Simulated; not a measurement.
**Nudged elastic band run: CH$_{6}$BFO**

The input (input.yaml):

```yaml
crystal:
  periodic: [false, false, false]
  atoms:
    - { symbol: B, position_ang: [-0.034287, -0.325376, -0.176315] }
    - { symbol: H, position_ang: [0.078302, -0.463339, 1.04218] }
    - { symbol: O, position_ang: [1.082408, -0.466661, -0.947207] }
    - { symbol: H, position_ang: [1.883655, -0.608726, -0.407248] }
    - { symbol: C, position_ang: [-1.431098, -0.066398, -0.832196] }
    - { symbol: H, position_ang: [-2.181562, -0.802154, -0.493408] }
    - { symbol: H, position_ang: [-1.796028, 0.921284, -0.493333] }
    - { symbol: H, position_ang: [-1.399394, -0.066575, -1.933338] }
    - { symbol: F, position_ang: [0.107261, 2.105413, 1.06171] }
    - { symbol: H, position_ang: [0.041242, 1.222831, 1.408954] }
basis:
  gaussian: { orbitals: "6-31G*" }
hamiltonian:
  xc: pbe
neb:
  order_check: false
  images: 5
  f_tol: 0.03
  max_iterations: 60
  final_atoms:
    - { symbol: B, position_ang: [0.20491627, 0.14472599, -0.63113454] }
    - { symbol: H, position_ang: [-0.28668691, 1.37750899, 3.31545157] }
    - { symbol: O, position_ang: [1.3136212, -0.56937451, -0.99841992] }
    - { symbol: H, position_ang: [1.06796476, -1.30597456, -1.58906769] }
    - { symbol: C, position_ang: [-1.28080871, -0.14651217, -1.08375627] }
    - { symbol: H, position_ang: [-1.40247019, -1.04641095, -1.7109414] }
    - { symbol: H, position_ang: [-1.93344382, -0.2588047, -0.19938365] }
    - { symbol: H, position_ang: [-1.6816686, 0.71392633, -1.64960805] }
    - { symbol: F, position_ang: [0.45026093, 1.1875357, 0.18885679] }
    - { symbol: H, position_ang: [-0.10118593, 1.35367887, 2.58780216] }
  initial_path:
    images:
      - { positions_ang: [[-0.034287, -0.325376, -0.176315], [0.078302, -0.463339, 1.04218], [1.082408, -0.466661, -0.947207], [1.883655, -0.608726, -0.407248], [-1.431098, -0.066398, -0.832196], [-2.181562, -0.802154, -0.493408], [-1.796028, 0.921284, -0.493333], [-1.399394, -0.066575, -1.933338], [0.107261, 2.105413, 1.06171], [0.041242, 1.222831, 1.408954]] }
      - { positions_ang: [[-0.0233105, -0.21774091, -0.11729329], [0.05190876, -0.30672159, 1.20836129], [1.12809409, -0.3172194, -0.86632122], [1.75911799, -0.73047235, -0.55615462], [-1.41644617, -0.04219927, -0.82109145], [-2.10644111, -0.84060735, -0.51697612], [-1.85827, 0.91200244, -0.49504454], [-1.32803022, -0.02815229, -1.91872925], [0.10023245, 1.91537971, 0.87532679], [0.0436437, 1.10603002, 1.4377214]] }
      - { positions_ang: [[-0.01233399, -0.11010583, -0.05827157], [0.02551552, -0.15010417, 1.37454257], [1.17378018, -0.16777781, -0.78543545], [1.63458099, -0.85221869, -0.70506123], [-1.40179433, -0.01800055, -0.8099869], [-2.03132022, -0.8790607, -0.54054423], [-1.920512, 0.90272087, -0.49675607], [-1.25666645, 0.01027042, -1.9041205], [0.09320391, 1.72534642, 0.68894359], [0.04604539, 0.98922904, 1.46648879]] }
      - { positions_ang: [[-0.00135749, -0.00247074, 0.00075014], [-0.00087772, 0.00651324, 1.54072386], [1.21946627, -0.01833621, -0.70454967], [1.51004398, -0.97396504, -0.85396785], [-1.3871425, 0.00619818, -0.79888235], [-1.95619933, -0.91751405, -0.56411235], [-1.98275399, 0.89343931, -0.49846761], [-1.18530267, 0.04869313, -1.88951175], [0.08617536, 1.53531313, 0.50256038], [0.04844709, 0.87242806, 1.49525619]] }
      - { positions_ang: [[0.06740043, 0.04659484, -0.20987809], [-0.09614745, 0.46351182, 2.13229976], [1.25085125, -0.20201564, -0.80250642], [1.36268424, -1.08463488, -1.09900113], [-1.3516979, -0.04470527, -0.89384032], [-1.77162295, -0.96047969, -0.9463887], [-1.96631727, 0.50935797, -0.39877296], [-1.35075798, 0.27043753, -1.80954385], [0.20753722, 1.41938732, 0.39799252], [-0.00143058, 1.03284499, 1.85943818]] }
      - { positions_ang: [[0.13615835, 0.09566041, -0.42050631], [-0.19141718, 0.92051041, 2.72387567], [1.28223623, -0.38569508, -0.90046317], [1.2153245, -1.19530472, -1.34403441], [-1.31625331, -0.09560872, -0.98879829], [-1.58704657, -1.00344532, -1.32866505], [-1.94988055, 0.12527664, -0.2990783], [-1.51621329, 0.49218193, -1.72957595], [0.32889907, 1.30346151, 0.29342466], [-0.05130826, 1.19326193, 2.22362017]] }
      - { positions_ang: [[0.20491627, 0.14472599, -0.63113454], [-0.28668691, 1.37750899, 3.31545157], [1.3136212, -0.56937451, -0.99841992], [1.06796476, -1.30597456, -1.58906769], [-1.28080871, -0.14651217, -1.08375627], [-1.40247019, -1.04641095, -1.7109414], [-1.93344382, -0.2588047, -0.19938365], [-1.6816686, 0.71392633, -1.64960805], [0.45026093, 1.1875357, 0.18885679], [-0.10118593, 1.35367887, 2.58780216]] }
```

Command:

```bash
$ dft run input.yaml --threads 1 --pin off --max-ram 2048MiB --backend cpu --events-out ev --progress --plain --runs-dir out
```

Output, in part (warnings, iteration lines):

```
NEB end point (image 0): max|allowed force component| = 2.959e-2 eV/Å (the criterion of neb.relax_end_points is 1.000e-2)
NEB end point (image 6): max|allowed force component| = 2.172e-2 eV/Å (the criterion of neb.relax_end_points is 1.000e-2)
NEB iter   1: max|band force component| = 1.106e1 eV/Å  barrier→ = 1.9553 eV  barrier← = 3.5599 eV  Δτ_max = 0.2000 Å  (183 SCF iters)
NEB iter   2: max|band force component| = 3.426e0 eV/Å  barrier→ = 1.1979 eV  barrier← = 2.8025 eV  Δτ_max = 0.1966 Å  (168 SCF iters)
NEB iter   3: max|band force component| = 2.983e0 eV/Å  barrier→ = 0.8211 eV  barrier← = 2.4258 eV  Δτ_max = 0.1942 Å  (161 SCF iters)
NEB iter   4: max|band force component| = 3.364e0 eV/Å  barrier→ = 0.7546 eV  barrier← = 2.3592 eV  Δτ_max = 0.0985 Å  (154 SCF iters)
NEB iter   5: max|band force component| = 1.539e0 eV/Å  barrier→ = 0.6882 eV  barrier← = 2.2928 eV  Δτ_max = 0.1973 Å  (142 SCF iters)
NEB iter   6: max|band force component| = 3.310e0 eV/Å  barrier→ = 0.5720 eV  barrier← = 2.1766 eV  Δτ_max = 0.1045 Å  (150 SCF iters)
NEB iter   7: max|band force component| = 7.496e-1 eV/Å  barrier→ = 0.4006 eV  barrier← = 2.0052 eV  Δτ_max = 0.1955 Å  (143 SCF iters)
NEB iter   8: max|band force component| = 1.371e0 eV/Å  barrier→ = 0.1454 eV  barrier← = 1.7500 eV  Δτ_max = 0.1005 Å  (160 SCF iters)
NEB iter   9: max|band force component| = 1.194e0 eV/Å  barrier→ = 0.1012 eV  barrier← = 1.7058 eV  Δτ_max = 0.0995 Å  (140 SCF iters)
NEB iter  10: max|band force component| = 5.722e-1 eV/Å  barrier→ = 0.0551 eV  barrier← = 1.6597 eV  Δτ_max = 0.1872 Å  (138 SCF iters)
NEB iter  11: max|band force component| = 2.459e-1 eV/Å  barrier→ = 0.0599 eV  barrier← = 1.6645 eV  CI = image 1  Δτ_max = 0.1995 Å  (149 SCF iters)
NEB iter  12: max|band force component| = 8.376e-1 eV/Å  barrier→ = 0.0933 eV  barrier← = 1.6979 eV  CI = image 1  Δτ_max = 0.0999 Å  (151 SCF iters)
NEB iter  13: max|band force component| = 4.856e-1 eV/Å  barrier→ = 0.1293 eV  barrier← = 1.7339 eV  CI = image 1  Δτ_max = 0.1989 Å  (140 SCF iters)
NEB iter  14: max|band force component| = 6.762e-1 eV/Å  barrier→ = 0.1791 eV  barrier← = 1.7837 eV  CI = image 1  Δτ_max = 0.0993 Å  (139 SCF iters)
NEB iter  15: max|band force component| = 6.204e-1 eV/Å  barrier→ = 0.2263 eV  barrier← = 1.8310 eV  CI = image 1  Δτ_max = 0.0997 Å  (142 SCF iters)
NEB iter  16: max|band force component| = 5.859e-1 eV/Å  barrier→ = 0.2867 eV  barrier← = 1.8913 eV  CI = image 1  Δτ_max = 0.1308 Å  (139 SCF iters)
NEB iter  17: max|band force component| = 6.891e-1 eV/Å  barrier→ = 0.3696 eV  barrier← = 1.9743 eV  CI = image 1  Δτ_max = 0.1936 Å  (151 SCF iters)
NEB iter  18: max|band force component| = 6.814e-1 eV/Å  barrier→ = 0.4449 eV  barrier← = 2.0495 eV  CI = image 1  Δτ_max = 0.1962 Å  (151 SCF iters)
NEB iter  19: max|band force component| = 4.307e-1 eV/Å  barrier→ = 0.4964 eV  barrier← = 2.1010 eV  CI = image 1  Δτ_max = 0.1005 Å  (135 SCF iters)
NEB iter  20: max|band force component| = 4.812e-1 eV/Å  barrier→ = 0.5105 eV  barrier← = 2.1151 eV  CI = image 1  Δτ_max = 0.0506 Å  (142 SCF iters)
NEB iter  21: max|band force component| = 4.439e-1 eV/Å  barrier→ = 0.5142 eV  barrier← = 2.1188 eV  CI = image 1  Δτ_max = 0.1005 Å  (143 SCF iters)
NEB iter  22: max|band force component| = 3.805e-1 eV/Å  barrier→ = 0.5426 eV  barrier← = 2.1472 eV  CI = image 1  Δτ_max = 0.0998 Å  (144 SCF iters)
NEB iter  23: max|band force component| = 3.231e-1 eV/Å  barrier→ = 0.5679 eV  barrier← = 2.1726 eV  CI = image 1  Δτ_max = 0.1260 Å  (145 SCF iters)
NEB iter  24: max|band force component| = 3.613e-1 eV/Å  barrier→ = 0.6023 eV  barrier← = 2.2069 eV  CI = image 1  Δτ_max = 0.0504 Å  (145 SCF iters)
NEB iter  25: max|band force component| = 2.733e-1 eV/Å  barrier→ = 0.5998 eV  barrier← = 2.2044 eV  CI = image 1  Δτ_max = 0.0153 Å  (137 SCF iters)
NEB iter  26: max|band force component| = 2.329e-1 eV/Å  barrier→ = 0.5958 eV  barrier← = 2.2004 eV  CI = image 1  Δτ_max = 0.0398 Å  (150 SCF iters)
NEB iter  27: max|band force component| = 1.699e-1 eV/Å  barrier→ = 0.5913 eV  barrier← = 2.1959 eV  CI = image 1  Δτ_max = 0.0242 Å  (147 SCF iters)
NEB iter  28: max|band force component| = 1.139e-1 eV/Å  barrier→ = 0.5894 eV  barrier← = 2.1940 eV  CI = image 1  Δτ_max = 0.0651 Å  (148 SCF iters)
NEB iter  29: max|band force component| = 2.105e-1 eV/Å  barrier→ = 0.5926 eV  barrier← = 2.1972 eV  CI = image 1  Δτ_max = 0.0324 Å  (144 SCF iters)
NEB iter  30: max|band force component| = 2.369e-1 eV/Å  barrier→ = 0.5877 eV  barrier← = 2.1923 eV  CI = image 1  Δτ_max = 0.0162 Å  (145 SCF iters)
NEB iter  31: max|band force component| = 9.809e-2 eV/Å  barrier→ = 0.5861 eV  barrier← = 2.1907 eV  CI = image 1  Δτ_max = 0.0323 Å  (146 SCF iters)
NEB iter  32: max|band force component| = 5.467e-2 eV/Å  barrier→ = 0.5848 eV  barrier← = 2.1894 eV  CI = image 1  Δτ_max = 0.0323 Å  (145 SCF iters)
NEB iter  33: max|band force component| = 7.093e-2 eV/Å  barrier→ = 0.5842 eV  barrier← = 2.1888 eV  CI = image 1  Δτ_max = 0.0162 Å  (136 SCF iters)
NEB iter  34: max|band force component| = 7.827e-2 eV/Å  barrier→ = 0.5836 eV  barrier← = 2.1882 eV  CI = image 1  Δτ_max = 0.0162 Å  (141 SCF iters)
NEB iter  35: max|band force component| = 8.101e-2 eV/Å  barrier→ = 0.5830 eV  barrier← = 2.1876 eV  CI = image 1  Δτ_max = 0.0162 Å  (138 SCF iters)
NEB iter  36: max|band force component| = 7.275e-2 eV/Å  barrier→ = 0.5824 eV  barrier← = 2.1870 eV  CI = image 1  Δτ_max = 0.0323 Å  (140 SCF iters)
NEB iter  37: max|band force component| = 5.766e-2 eV/Å  barrier→ = 0.5811 eV  barrier← = 2.1857 eV  CI = image 1  Δτ_max = 0.0646 Å  (138 SCF iters)
NEB iter  38: max|band force component| = 5.625e-2 eV/Å  barrier→ = 0.5791 eV  barrier← = 2.1837 eV  CI = image 1  Δτ_max = 0.0647 Å  (135 SCF iters)
NEB iter  39: max|band force component| = 9.058e-2 eV/Å  barrier→ = 0.5775 eV  barrier← = 2.1821 eV  CI = image 1  Δτ_max = 0.0324 Å  (142 SCF iters)
NEB iter  40: max|band force component| = 1.399e-1 eV/Å  barrier→ = 0.5766 eV  barrier← = 2.1813 eV  CI = image 1  Δτ_max = 0.0162 Å  (146 SCF iters)
NEB iter  41: max|band force component| = 7.596e-2 eV/Å  barrier→ = 0.5759 eV  barrier← = 2.1805 eV  CI = image 1  Δτ_max = 0.0162 Å  (149 SCF iters)
NEB iter  42: max|band force component| = 7.098e-2 eV/Å  barrier→ = 0.5753 eV  barrier← = 2.1799 eV  CI = image 1  Δτ_max = 0.0162 Å  (149 SCF iters)
NEB iter  43: max|band force component| = 6.864e-2 eV/Å  barrier→ = 0.5748 eV  barrier← = 2.1794 eV  CI = image 1  Δτ_max = 0.0162 Å  (140 SCF iters)
NEB iter  44: max|band force component| = 6.375e-2 eV/Å  barrier→ = 0.5743 eV  barrier← = 2.1789 eV  CI = image 1  Δτ_max = 0.0324 Å  (140 SCF iters)
NEB iter  45: max|band force component| = 6.287e-2 eV/Å  barrier→ = 0.5734 eV  barrier← = 2.1780 eV  CI = image 1  Δτ_max = 0.0324 Å  (147 SCF iters)
NEB iter  46: max|band force component| = 5.851e-2 eV/Å  barrier→ = 0.5728 eV  barrier← = 2.1774 eV  CI = image 1  Δτ_max = 0.0323 Å  (146 SCF iters)
NEB iter  47: max|band force component| = 6.673e-2 eV/Å  barrier→ = 0.5722 eV  barrier← = 2.1768 eV  CI = image 1  Δτ_max = 0.0162 Å  (144 SCF iters)
NEB iter  48: max|band force component| = 6.138e-2 eV/Å  barrier→ = 0.5718 eV  barrier← = 2.1764 eV  CI = image 1  Δτ_max = 0.0162 Å  (147 SCF iters)
NEB iter  49: max|band force component| = 7.029e-2 eV/Å  barrier→ = 0.5715 eV  barrier← = 2.1761 eV  CI = image 1  Δτ_max = 0.0162 Å  (149 SCF iters)
NEB iter  50: max|band force component| = 8.060e-2 eV/Å  barrier→ = 0.5712 eV  barrier← = 2.1758 eV  CI = image 1  Δτ_max = 0.0323 Å  (147 SCF iters)
NEB iter  51: max|band force component| = 7.072e-2 eV/Å  barrier→ = 0.5706 eV  barrier← = 2.1752 eV  CI = image 1  Δτ_max = 0.0324 Å  (144 SCF iters)
NEB iter  52: max|band force component| = 4.426e-2 eV/Å  barrier→ = 0.5705 eV  barrier← = 2.1751 eV  CI = image 1  Δτ_max = 0.0324 Å  (145 SCF iters)
NEB iter  53: max|band force component| = 4.775e-2 eV/Å  barrier→ = 0.5703 eV  barrier← = 2.1749 eV  CI = image 1  Δτ_max = 0.0324 Å  (136 SCF iters)
NEB iter  54: max|band force component| = 5.712e-2 eV/Å  barrier→ = 0.5700 eV  barrier← = 2.1746 eV  CI = image 1  Δτ_max = 0.0162 Å  (135 SCF iters)
NEB iter  55: max|band force component| = 5.275e-2 eV/Å  barrier→ = 0.5698 eV  barrier← = 2.1744 eV  CI = image 1  Δτ_max = 0.0162 Å  (147 SCF iters)
NEB iter  56: max|band force component| = 5.842e-2 eV/Å  barrier→ = 0.5697 eV  barrier← = 2.1743 eV  CI = image 1  Δτ_max = 0.0081 Å  (147 SCF iters)
NEB iter  57: max|band force component| = 5.495e-2 eV/Å  barrier→ = 0.5695 eV  barrier← = 2.1742 eV  CI = image 1  Δτ_max = 0.0081 Å  (139 SCF iters)
NEB iter  58: max|band force component| = 5.923e-2 eV/Å  barrier→ = 0.5695 eV  barrier← = 2.1741 eV  CI = image 1  Δτ_max = 0.0081 Å  (149 SCF iters)
NEB iter  59: max|band force component| = 6.106e-2 eV/Å  barrier→ = 0.5694 eV  barrier← = 2.1740 eV  CI = image 1  Δτ_max = 0.0162 Å  (146 SCF iters)
NEB iter  60: max|band force component| = 6.384e-2 eV/Å  barrier→ = 0.5690 eV  barrier← = 2.1736 eV  CI = image 1  Δτ_max = 0.0323 Å  (147 SCF iters)
Error: NEB band did not converge after 60 iterations: max|band force component| = 6.38e-2 eV/Å (threshold 3.0e-2); raise `neb.max_iterations` in a new run, which can start from the last band evaluated (`neb.initial_path`, with `crystal.atoms` and `neb.final_atoms` set to its first and last images), …
```

The run ended unconverged. The band didn't meet its force threshold, so its energies are provisional: the largest band force was still 0.06 eV/Å, and over the last iterations the top stayed at 0.57 eV. Neighbouring images lie up to 3.2 Å apart, so the band is torn or far too coarse. The orbitals stay closed-shell, which can raise the energy where a bond breaks towards radicals; this wasn't checked here.

Final band (atoms are numbered from 1 in the order of the input):

| image | path coordinate (Å) | energy (eV) | B1–H2 (Å) | F9–H10 (Å) | B1–F9 (Å) |
| --- | --- | --- | --- | --- | --- |
| 0 | 0.00 | 0.00 | 1.23 | 0.95 | 2.73 |
| 1 | 3.24 | 0.57 | 1.24 | 0.96 | 2.50 |
| 2 | 4.48 | 0.00 | 1.22 | 0.95 | 2.72 |
| 3 | 5.72 | 0.42 | 1.47 | 1.44 | 1.58 |
| 4 | 6.96 | -1.44 | 2.54 | 2.18 | 1.35 |
| 5 | 8.19 | -1.59 | 3.54 | 2.49 | 1.35 |
| 6 | 9.43 | -1.60 | 4.16 | 2.47 | 1.35 |

The run took 9.9 min on 1 thread of Arm Neoverse V1 (shared host), peak memory 0.086 GiB.
